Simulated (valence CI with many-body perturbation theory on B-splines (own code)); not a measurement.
# Energy levels of Ac16+

Computed by valence CI with perturbative core correlation (CI+MBPT): five valence electrons over a frozen Dirac-Fock core [Xe] 4f14, radial functions for each j: 7 s, 7 p, 8 d, 6 f, 4 g, 1 h, with the one-electron correlation potential Σ1 (screened to all orders), the two-electron term Σ2, the three-electron term Σ3, Breit, model QED; selected single and double excitations, second order for the rest, scaled by the run's own slope (own B-spline code, finite nucleus).

No measured levels were compared; by estimate terms of the open shell hold to 2 to 4 % of their energy, and close levels can change places. Among the levels kept, up to 800 cm⁻¹ of a level comes from second order outside the variational space, and about a tenth of that is noise between levels of different J, which matters for small intervals. Excitations out of the core, of the other parity, are not computed and may begin above about 67.5 eV (a cautious bound); beyond it only levels of the ground parity were kept, without lifetimes.

Levels 1 to 45 of 100, with energies above the lowest level, (5d3/2^4 5d5/2) J=5/2. "Leading %" is the weight of the configuration and term that name the level; weights of strongly mixed levels are sums over their largest components and can fall short. In the jj column 3d3/2^4 stands for four electrons in 3d with j = 3/2.

```csv
No.,Configuration,Term,J,E (cm⁻¹),Leading %,g,Leading jj
1,5d5,4P,5/2,0,29,1.441,5d3/2^4 5d5/2 (86 %)
2,5d5,6S,5/2,41040,38,1.313,5d3/2^3 5d5/2^2 (79 %)
3,5d5,4G,7/2,60335,37,1.161,5d3/2^3 5d5/2^2 (98 %)
4,5d5,4D,3/2,62250,42,1.215,5d3/2^3 5d5/2^2 (96 %)
5,5d5,4G,11/2,64685,40,1.129,5d3/2^3 5d5/2^2 (96 %)
6,5d5,4G,9/2,70041,39,1.150,5d3/2^3 5d5/2^2 (92 %)
7,5d5,4D,5/2,73230,35,1.141,5d3/2^3 5d5/2^2 (84 %)
8,5d5,4P,1/2,76507,49,1.800,5d3/2^3 5d5/2^2 (83 %)
9,5d5,2F,7/2,82190,38,1.094,5d3/2^3 5d5/2^2 (94 %)
10,5d5,2D,5/2,101810,32,1.255,5d3/2^2 5d5/2^3 (78 %)
11,5d5,2D,3/2,102040,54,0.783,5d3/2^3 5d5/2^2 (76 %)
12,5d5,4D,7/2,112320,52,1.220,5d3/2^2 5d5/2^3 (96 %)
13,5d5,2I,11/2,115450,53,1.082,5d3/2^2 5d5/2^3 (97 %)
14,5d5,4G,9/2,117980,53,1.149,5d3/2^2 5d5/2^3 (92 %)
15,5d5,4D,1/2,120830,74,0.586,5d3/2^2 5d5/2^3 (95 %)
16,5d5,2I,13/2,124910,99,1.076,5d3/2^2 5d5/2^3 (99 %)
17,5d5,4P,3/2,125020,52,1.195,5d3/2^2 5d5/2^3 (94 %)
18,5d5,2F,5/2,127000,41,1.015,5d3/2^2 5d5/2^3 (93 %)
19,5d5,2H,9/2,137140,51,1.111,5d3/2^2 5d5/2^3 (99 %)
20,5d5,2G,7/2,139440,61,0.992,5d3/2^2 5d5/2^3 (98 %)
21,5d5,4F,5/2,141190,61,1.046,5d3/2^2 5d5/2^3 (95 %)
22,5d5,2D,3/2,144750,88,0.841,5d3/2^2 5d5/2^3 (77 %)
23,5d5,4P,1/2,151040,35,1.820,5d3/2^2 5d5/2^3 (72 %)
24,5d5,2G,7/2,152150,42,1.051,5d3/2^2 5d5/2^3 (91 %)
25,5d5,2G,9/2,164160,72,1.106,5d3/2^2 5d5/2^3 (91 %)
26,5d5,4P,5/2,172120,36,1.259,5d3/2 5d5/2^4 (87 %)
27,5d5,4F,7/2,185750,31,1.194,5d3/2 5d5/2^4 (98 %)
28,5d5,2P,3/2,185870,64,1.157,5d3/2^2 5d5/2^3 (88 %)
29,5d5,2D,5/2,189270,67,1.137,5d3/2^2 5d5/2^3 (73 %)
30,5d5,2H,11/2,190640,59,1.072,5d3/2 5d5/2^4 (98 %)
31,5d5,2D,3/2,191180,27,0.990,5d3/2 5d5/2^4 (86 %)
32,5d5,2G,9/2,200810,63,1.115,5d3/2 5d5/2^4 (90 %)
33,5d5,2D,5/2,207340,66,1.114,5d3/2 5d5/2^4 (74 %)
34,5d5,2G,7/2,211260,60,0.994,5d3/2 5d5/2^4 (93 %)
35,5d5,2P,1/2,224380,62,1.126,5d3/2 5d5/2^4 (82 %)
36,5d5,2D,3/2,247700,76,0.877,5d3/2 5d5/2^4 (91 %)
37,5d5,2D,5/2,261250,50,1.155,5d5/2^5 (86 %)
38,5d4 6s,4P,1/2,635410,43,2.379,5d3/2^4 6s (93 %)
39,5d4 6s,6D,3/2,678350,61,1.763,5d3/2^3 5d5/2 6s (93 %)
40,5d4 6s,4D,1/2,689750,38,1.150,5d3/2^3 5d5/2 6s (92 %)
41,5d4 6s,6D,5/2,696840,56,1.478,5d3/2^3 5d5/2 6s (76 %)
42,5d4 6s,4F,9/2,701210,32,1.234,5d3/2^3 5d5/2 6s (92 %)
43,5d4 6s,6D,7/2,701930,25,1.200,5d3/2^3 5d5/2 6s (87 %)
44,5d4 6s,4D,3/2,708700,46,1.032,5d3/2^3 5d5/2 6s (88 %)
45,5d4 6s,2G,7/2,709560,24,1.090,5d3/2^3 5d5/2 6s (89 %)
```

The ionisation energy to 5d4 3P_0 of the next ion comes out as 356.54 eV (NIST: 355 ± 3 eV (theoretical)). All 100 levels together are meant to be complete up to 544560 cm⁻¹.

The calculation behind this took 25 min on one thread of Intel Xeon at 2.3 GHz. The host was shared, so the time is rough.
